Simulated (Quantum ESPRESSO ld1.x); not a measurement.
Am III, 93 electrons, occupied as [Hg] 5f7 6p4 6f2 (not the ground configuration). Calculated with ld1.x of Quantum ESPRESSO 7.5: Dirac Kohn-Sham, OLYP, spin-unpolarised, spherical densities, point nucleus; open shells fill j = l - 1/2 first.

Spin-orbit splittings of the eigenvalues, e(l+1/2) - e(l-1/2), with zeta = 2 splitting/(2l+1) and mean radii in bohr:

[
 {"shell": "2p", "occ.": "6", "splitting (eV)": "4498", "zeta (eV)": "2999", "<r> j=l-1/2": "0.04332", "<r> j=l+1/2": "0.05397"},
 {"shell": "3p", "occ.": "6", "splitting (eV)": "1046", "zeta (eV)": "697.1", "<r> j=l-1/2": "0.1314", "<r> j=l+1/2": "0.1505"},
 {"shell": "3d", "occ.": "10", "splitting (eV)": "208.3", "zeta (eV)": "83.31", "<r> j=l-1/2": "0.1295", "<r> j=l+1/2": "0.1351"},
 {"shell": "4p", "occ.": "6", "splitting (eV)": "277.3", "zeta (eV)": "184.9", "<r> j=l-1/2": "0.3013", "<r> j=l+1/2": "0.3387"},
 {"shell": "4d", "occ.": "10", "splitting (eV)": "50.46", "zeta (eV)": "20.19", "<r> j=l-1/2": "0.3339", "<r> j=l+1/2": "0.3449"},
 {"shell": "4f", "occ.": "14", "splitting (eV)": "13.53", "zeta (eV)": "3.866", "<r> j=l-1/2": "0.3309", "<r> j=l+1/2": "0.3363"},
 {"shell": "5p", "occ.": "6", "splitting (eV)": "68.21", "zeta (eV)": "45.47", "<r> j=l-1/2": "0.6492", "<r> j=l+1/2": "0.7293"},
 {"shell": "5d", "occ.": "10", "splitting (eV)": "10.13", "zeta (eV)": "4.053", "<r> j=l-1/2": "0.8091", "<r> j=l+1/2": "0.8372"},
 {"shell": "5f", "occ.": "7", "splitting (eV)": "1.269", "zeta (eV)": "0.3625", "<r> j=l-1/2": "1.224", "<r> j=l+1/2": "1.254"},
 {"shell": "6p", "occ.": "4", "splitting (eV)": "11.69", "zeta (eV)": "7.794", "<r> j=l-1/2": "1.509", "<r> j=l+1/2": "1.720"},
 {"shell": "6d", "occ.": "0", "splitting (eV)": "1.076", "zeta (eV)": "0.4304", "<r> j=l-1/2": "2.311", "<r> j=l+1/2": "2.403"},
 {"shell": "6f", "occ.": "2", "splitting (eV)": "0.05066", "zeta (eV)": "0.01447", "<r> j=l-1/2": "5.161", "<r> j=l+1/2": "5.206"},
 {"shell": "7p", "occ.": "0", "splitting (eV)": "1.828", "zeta (eV)": "1.218", "<r> j=l-1/2": "3.689", "<r> j=l+1/2": "4.122"},
 {"shell": "7f", "occ.": "0", "splitting (eV)": "0.01987", "zeta (eV)": "0.005677", "<r> j=l-1/2": "10.15", "<r> j=l+1/2": "10.20"}
]

Run time: the run behind this needed 1.6 s (wall time) on one thread (processor not recorded).
